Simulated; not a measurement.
Ideal-gas functions of `[SiH2][Se][SiH3]` radical at 400 K and 1 bar, from a frequency run at PBE0-D4/def2-TZVP.

Molar mass 140.17 g/mol, point group C1 (symmetry number 1), electronic degeneracy 2, moments of inertia 91.367, 187.119, 270.284 u Å². Harmonic wavenumbers (cm⁻¹, unscaled): 23, 106, 117, 396, 403, 566, 593, 623, 654, 888, 910, 930, 947, 2170, 2214, 2229, 2240, 2250.

Use S(trans) = R[1.5 ln M + 2.5 ln T − 1.1517]; rotational temperatures θ = 24.2544 K / I; S(rot) = R[ln(√π/σ · √(T³/θAθBθC)) + 1.5]; for each mode x = 1.438777 ν̃/T, S = R[x/(eˣ − 1) − ln(1 − e⁻ˣ)] and H = RT x/(eˣ − 1); 1 cm⁻¹ = 0.0119627 kJ/mol; R = 8.31446 J/(mol·K).

Problem. By hand: the entropy, in J/(mol·K).

Solution. Translation 176.6. Rotation: θ = 0.2655, 0.1296, 0.0897 K, giving 116.0. Vibration, mode by mode: 29.04, 16.38, 15.57, 6.04, 5.92, 3.71, 3.43, 3.15, 2.89, 1.48, 1.39, 1.31, 1.25, 0.03, 0.03, 0.02, 0.02, 0.02, in all 91.7. Electronic 5.8. Sum 390.1 J/(mol·K).

Problem. By hand: H − E and G − E in kJ/mol, counted from the electronic energy.

Solution. Zero-point energy ½ × 18259 × 0.0119627 = 109.2; thermal vibration 17.0; translation, rotation and pV give 4 RT = 13.3. H − E = 139.5 kJ/mol, and G − E = 139.5 − 400 × 390.1/1000 = -16.5 kJ/mol.

Vibration gives 24 % of the entropy, 61.0 J/(mol·K) of it from the modes under 150 cm⁻¹: soft modes count most, and the harmonic formula is weakest for them. The sum counts one conformer and one mirror image; others add a mixing term.

Wall times of runs on this molecule (8 atoms): PBE0-D4/def2-TZVP relaxation, 22 s; PBE0-D4/def2-TZVP vibrational analysis, 1.7 min. They ran on 4 threads of Arm Neoverse V2. The hosts were shared, and the program was a development build.
